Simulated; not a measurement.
All-electron atom: Es10+ in [Xe] 4f14 5d9 5f5 6s2 6p5 (not the ground configuration). Calculated with a radial shooting solver on a logarithmic mesh with Libxc functionals: scalar-relativistic Kohn-Sham, r2SCAN, spin-polarised, spherical densities, finite nucleus; open shells are filled with parallel spins first (spin-orbit coupling, left out, can overturn this in heavy ions); meta-GGA in the generalised Kohn-Sham scheme; Fermi nuclear charge, rms radius 5.85 fm (estimated from 0.836 A^(1/3) + 0.57 fm).

Unscreened Slater integrals over Kohn-Sham orbitals (cm^-1). They are taken over the spin-up orbitals.

integral    value
F0(6p,6p)  149230
F2(6p,6p)   82425
F0(6p,5f)  170260
F2(6p,5f)   74570
G2(6p,5f)   38366
G4(6p,5f)   30855
F0(6p,6s)  158730
G1(6p,6s)  100870
F0(6p,5d)  177950
F2(6p,5d)   65644
G1(6p,5d)   18854
G3(6p,5d)   18827
F0(5f,5f)  219130
F2(5f,5f)  113280
F4(5f,5f)   75876
F6(5f,5f)   56479
F0(5f,6s)  188300
G3(5f,6s)   51405
F0(5f,5d)  239630
F2(5f,5d)  121650
F4(5f,5d)   81138
G1(5f,5d)  149770
G3(5f,5d)   94174
G5(5f,5d)   67897
F0(6s,6s)  171650
F0(6s,5d)  199090
G2(6s,5d)   34509
F0(5d,5d)  268200
F2(5d,5d)  142540
F4(5d,5d)   97759

Derived for the open shells (J is the average intra-shell exchange parameter used in DFT+U). 5d: Racah B = F2/49 - 5 F4/441 = 1801 cm^-1, C = 35 F4/441 = 7759 cm^-1, C/B = 4.31, F4/F2 = 0.686, J = (F2 + F4)/14 = 17160 cm^-1. 5f: F4/F2 = 0.670, F6/F2 = 0.499, J = (286 F2 + 195 F4 + 250 F6)/6435 = 9528 cm^-1. 6p: J = F2/5 = 16480 cm^-1.

Timing: the run behind this took 0.21 s of wall time on one thread (processor not recorded).
